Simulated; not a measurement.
Calculated with an electronic-structure code (gas phase, PBE0-D4/def2-TZVP geometries, no zero-point term in ΔE). CCSD(T)/CBS is the MP2 limit (def2-TZVPP, def2-QZVPP) plus CCSD(T) − MP2 in def2-TZVPP, frozen cores. DFT in def2-TZVPP. B3LYP here is the variant with VWN-RPA as its local correlation; programs differ in this. Each species was taken in one conformer, which may not be the lowest. Close contacts that the SMILES don't draw, and that count in the energies: S···B 2.15 Å in `CBCS`; S···B 2.35 Å in `CB(C)CS`.

`COB(N)OC` + `CBCS` → `CB(C)CS` + `COB(N)O`  (formal exchange of groups at a C–O bond)

```csv
level,ΔE (eV)
PBE0-D4,-1.00
B3LYP-D4,-0.98
ωB97M-V,-1.01
B2PLYP,-0.98
PBE0,-0.98
HF/def2-TZVPP,-0.97
CCSD(T)/def2-TZVPP,-1.01
MP2/CBS(def2),-1.08
```

Problem. What does CCSD(T)/CBS give? (An estimate is asked.)

Solution. The calculation gave: -1.03 eV. The listed levels differ from it by 0.03, 0.05, 0.02, 0.05, 0.05, 0.06, 0.02, -0.05 eV.

Largest T1 diagnostic among the species: 0.011.

The D4 term adds −0.03 eV with B3LYP and −0.02 eV with PBE0; it sums over pairs of atoms, weighted by their polarisabilities, and B3LYP, whose exchange is more repulsive, gets the larger term. In def2-TZVPP, CCSD(T) changes the Hartree–Fock value by −0.04 eV (the triples alone add +0.01 eV) and MP2 changes it by −0.08 eV.

CCSD(T)/CBS has its own doubt, a few kJ/mol and more with outer-core shells, so smaller differences from it don't rank the levels.

Wall-clock times of runs on species here (11 to 14 atoms): PBE0-D4/def2-TZVPP single point (4 runs), 2 to 6.5 s each; B97M-V/def2-TZVPP single point (3 runs), 6.5 to 17 s each; PBE0-D4/def2-TZVP relaxation (4 runs), 19 to 76 s each; CCSD(T)/def2-TZVPP single point (4 runs), 2.1 to 9.5 min each. They ran on 2 to 8 threads of Arm Neoverse V1 or Arm Neoverse V2 (where recorded). Some hosts were shared with other jobs. The program was a development build.
